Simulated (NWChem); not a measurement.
```
        SMILES  formula  geometry optimised at
-  -----------  -------  ---------------------
A  N#C/C=N/C=O  C3H2N2O          PBE0/def2-SVP
B    CO[SiH2]C  C2H8OSi          PBE0/def2-SVP
C    C[SiH2]CO  C2H8OSi          PBE0/def2-SVP
D  N#C/N=C/C=O  C3H2N2O          PBE0/def2-SVP
```

Question: Rank by dipole moment, lowest first, as NWChem gives it at r2SCAN/def2-TZVP. Flexible species stand in one conformer each, which need not be the lowest.

Answer: B (0.15 D), C (1.57 D), D (1.90 D), A (2.39 D)
